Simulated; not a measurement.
Reactions of H$_{5}$N$_{2}$OSc (`[NH2][Sc]([NH2])[OH]`).

Calculated with an electronic-structure code (gas phase, PBE0-D4/def2-TZVP geometries, no zero-point term in ΔE). CBS: MP2 limit from def2 TZ/QZ plus the TZ coupled-cluster correction, frozen cores. This one scheme is used for every species. Functionals use def2-TZVPP. def2 core potentials past Kr. For Sc, Ta outer-core shells are correlated without core-valence functions, which leaves a few kJ/mol of doubt a bond. Scalar relativity is left out up to krypton. Each species was taken in one conformer, which may not be the lowest.

```csv
reaction,CCSD(T)/CBS(def2) (kJ/mol)
`[NH2][Sc]([NH2])[OH]` + `C[SiH2]C(F)Cl` → `[NH2][Sc]([OH])[Cl]` + `C[SiH2]C(N)F`,-144
`[NH2][Sc]([NH2])[OH]` + HCl → `[NH2][Sc]([NH2])[Cl]` + H₂O,?
`[NH2][Sc]([NH2])[OH]` + dimethylamine → `C[N](C)[Sc]([NH2])[NH2]` + H₂O,?
`[NH2][Sc]([NH2])[OH]` + CH₃OH → `C[O][Sc]([NH2])[OH]` + NH₃,-84
`[NH2][Sc]([NH2])[OH]` + `CCC(C)N` → `[NH2][Sc]([NH2])[NH2]` + `CCC(C)O`,?
`[NH2][Sc]([NH2])[OH]` + H₂O → `[NH2][Sc]([OH])[OH]` + NH₃,-75
`[NH2][Sc]([NH2])[OH]` + `[OH][Ta](=[S])([Cl])[Cl]` → `[NH2][Sc]([OH])[Cl]` + `[NH2][Ta]([OH])(=[S])[Cl]`,-68
`[NH2][Sc]([NH2])[OH]` + H–F → `[NH2][Sc]([NH2])[F]` + H₂O,-53
`[NH2][Sc]([NH2])[OH]` + HCl → `[NH2][Sc]([OH])[Cl]` + NH₃,-129
`[NH2][Sc]([NH2])[OH]` + CH₄ → `[CH3][Sc]([NH2])[NH2]` + H₂O,199
```

Task: Fill in the missing values. (Best estimate.)

Result: The calculation gave: `[NH2][Sc]([NH2])[OH]` + HCl → `[NH2][Sc]([NH2])[Cl]` + H₂O: -55.0 kJ/mol; `[NH2][Sc]([NH2])[OH]` + dimethylamine → `C[N](C)[Sc]([NH2])[NH2]` + H₂O: +72.6 kJ/mol; `[NH2][Sc]([NH2])[OH]` + `CCC(C)N` → `[NH2][Sc]([NH2])[NH2]` + `CCC(C)O`: +83.7 kJ/mol.

Largest T1 diagnostic: 0.020, for `[NH2][Ta]([OH])(=[S])[Cl]`.

Wall times of runs on species here (2 to 16 atoms): PBE0-D4/def2-TZVPP single point (22 runs), 0.15 to 7.5 s each on 2 to 4 threads, plus one NVIDIA H100 GPU for 2 of the runs; CCSD(T)/def2-TZVPP single point (22 runs), 0.25 s to 11 min each on 2 to 4 threads, plus one NVIDIA H100 GPU for 2 of the runs. They ran on various AMD EPYC, Arm Neoverse and Intel Xeon processors (where recorded). Some hosts and some GPUs were shared, so the times are rough. The program was a development build.
